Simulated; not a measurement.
Sum of <r^2> over all electrons (bohr^2) across the periodic table, neutral atoms in their NIST ground configurations, period by period with the f blocks last; some elements are not shown. Method: scalar-relativistic Kohn-Sham, LDA (Slater exchange, Perdew-Wang correlation), spin-polarised, spherical densities, finite nucleus; open shells are filled with parallel spins first (spin-orbit coupling, left out, can overturn this in heavy ions); Fermi nuclear charge, rms radius of each element as measured or else 0.836 A^(1/3) + 0.57 fm; computed with a radial shooting solver on a logarithmic mesh with Libxc functionals.

He 2.57
Li 18.3  Be 17.0  B 16.1  C 14.2  N 12.6  O 11.7  F 10.7  Ne 9.84
Mg 28.0  Al 32.7  Si 32.0  P 30.4  S 29.3  Cl 27.8  Ar 26.2
K 46.6  Ca 52.0  Sc 49.4  Ti 46.7  V 44.3  Cr 37.2  Mn 40.3  Fe 38.5  Co 36.8  Ni 35.3  Cu 31.0  Zn 32.7  Ga 39.3  Ge 40.6  As 40.6  Se 40.7  Br 40.1  Kr 39.2
Rb 61.0  Sr 68.5  Zr 65.2  Nb 57.8  Mo 55.3  Tc 58.7  Ru 52.3  Rh 50.8  Pd 45.1  Ag 47.9  Cd 50.2  In 58.0  Sn 60.3  Sb 61.0  Te 61.7  I 61.5  Xe 60.9
Cs 85.6  Ba 95.3  Lu 73.0  Hf 72.0  Ta 70.5  W 69.1  Re 67.6  Os 66.3  Ir 65.0  Pt 61.1  Au 59.8  Hg 61.1  Tl 69.9  Pb 73.2  Bi 74.6  Po 75.9  At 76.3  Rn 76.1
Fr 98.5  Ra 109  Lr 102  Rf 87.3  Db 86.3  Sg 85.0  Bh 83.7  Hs 82.8
La 94.4  Ce 92.2  Pr 89.0  Nd 87.0  Pm 85.1  Sm 83.4  Eu 81.7  Gd 81.6  Tb 78.5  Dy 77.0  Ho 75.5  Er 74.1  Tm 72.8  Yb 71.4
Ac 110  Th 109  Pa 106  U 104  Np 102  Pu 97.1  Am 95.2  Cm 96.4  Bk 91.8  Cf 90.1  Es 88.5  Fm 86.9  Md 85.4  No 84.0

Timing: 105 timed runs behind this took 0.04 to 3.6 s of wall time each (median 0.24 s), on one thread (processor not recorded).
